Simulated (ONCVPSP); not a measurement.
**Building the ONCV potential for Ra (Z = 88) (PBE, scalar-relativistic).**

Input for ONCVPSP 4.0.1:

```
# ATOM AND REFERENCE CONFIGURATION
# atsym  z   nc   nv     iexc    psfile
  Ra 88.00   14    1        4      upf
#
#   n    l    f
    1    0    2.00
    2    0    2.00
    2    1    6.00
    3    0    2.00
    3    1    6.00
    3    2   10.00
    4    0    2.00
    4    1    6.00
    4    2   10.00
    4    3   14.00
    5    0    2.00
    5    1    6.00
    5    2   10.00
    6    0    2.00
    6    1    6.00
#
# PSEUDOPOTENTIAL AND OPTIMIZATION
# lmax
    2
#
#   l,   rc,      ep,       ncon, nbas, qcut
    0    2.60    0.18    3    6    2.90
    1    2.60    0.00    3    8    6.00
    2    2.85    0.36    4    8    3.00
#
# LOCAL POTENTIAL
# lloc, lpopt,  rc(5),   dvloc0
    4    5    1.65    0.00
#
# VANDERBILT-KLEINMAN-BYLANDER PROJECTORs
# l, nproj, debl
    0    3    0.40
    1    2    1.40
    2    2    2.50
#
# MODEL CORE CHARGE
# icmod, fcfact, rcfact
    3    3.00    1.25
#
# LOG DERIVATIVE ANALYSIS
# epsh1, epsh2, depsh
   -3.00    5.00    0.02
#
# OUTPUT GRID
# rlmax, drl
    6.00    0.01
#
# TEST CONFIGURATIONS
# ncnf
    4
# nvcnf
#   n    l    f
    2
    6    1    6.00
    7    0    2.00
#
    2
    6    1    6.00
    7    0    1.00
#
    2
    6    1    6.00
    7    0    1.50
#
    2
    6    1    6.00
    7    1    1.00
#
```

Command:

```bash
oncvpsp.x < Ra.dat > Ra.out
```

Output (shortened: citation, most of the input echo, consistency checks and plot data are left out):

```
[... start of the log left out ...]

Reference configufation results
  iterations    22
  all-electron total energy (Ha)   -2.49737372D+04

Begin loop to  construct optimized pseudo wave functions
and semi-local pseudopoentials for all angular momenta

WARNING wellstate: moderately localized bound state found for n= 7 l=  0
WARNING scattering state with energy  0.05000000
WARNING will be used for the first projector

   Wellstate for l =  0  n =  8
     eigenvalue =   0.0500
     asymptotic potential =   0.5500
     half-point radius =  6.5328

   Wellstate for l =  0  n =  8
     eigenvalue =   0.4500
     asymptotic potential =   0.9500
     half-point radius =  4.5906

   Wellstate for l =  0  n =  9
     eigenvalue =   0.8500
     asymptotic potential =   1.3500
     half-point radius =  5.9480

Calculating optimized projector #   1

 for l=   0

    Fraction of norm inside rc  0.099872
    Optimizing pswf for qcut=   2.90 a_B^-1,  ecut=   4.19 Ha
    Residual kinetic energy error=  5.94D-04 Ha
 ERROR pspot:  first pseudo wave function has node,          program will stop
 ERROR pspot: try changing psp parameters for this l
```

The run stopped because the optimised pseudo-wave of the first projector has a node, so the radial equation cannot be inverted for a potential.

The run took about 0.5 s on one core of a shared server CPU.
